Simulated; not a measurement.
`C[BH][ZnH]` + HBr → `[ZnH][Br]` + `BC`  (cleavage of the Zn–B bond)

Computed with an electronic-structure code on PBE0-D4/def2-TZVP structures; ΔE is electronic, products minus reactants. CCSD(T)/CBS adds triple-zeta CCSD(T) − MP2 to the extrapolated MP2 energy (def2 sets, frozen cores). This one scheme is used for every species. For Br outer-core shells are correlated without core-valence functions, which leaves a few kJ/mol of doubt a bond. Scalar relativity is left out up to krypton.

| species | MP2/def2-QZVPP energy (Eh) |
| --- | --- |
| `C[BH][ZnH]` | -1844.12838 |
| HBr | -2573.65765 |
| `[ZnH][Br]` | -4352.08327 |
| `BC` | -65.77679 |

Question: Work out ΔE.

Answer: ΔE = (-4352.08327) + (-65.77679) − (-1844.12838) − (-2573.65765) = -0.07403 Eh = -2.01 eV. CCSD(T)/CBS gives -1.98 eV.

Largest T1 diagnostic among the species: 0.014.

From PBE to PBE0 (25 % exact exchange), in def2-TZVPP and without D4, ΔE moves by −0.13 eV. Leaving LDA and LC-ωPBE aside and taking each functional with its dispersion term where it has one, the values, not all of them listed here, spread over 0.34 eV, from BHLYP-D4 to revPBE-D4. LDA lies +0.05 eV from PBE without D4. At CCSD(T), def2-SVP lies +0.10 eV from the extrapolated value and def2-TZVPP +0.08 eV.

Wall times of runs on species here (2 to 8 atoms): CCSD(T)/def2-SVP single point (2 runs), 0.45 to 0.81 s each; PBE0-D4/def2-TZVP vibrational analysis (3 runs), 3.5 s to 1.7 min each. They ran on 2 threads of AMD EPYC 7R13 or Arm Neoverse V1 (where recorded). Some hosts were shared with other jobs. The program was a development build.
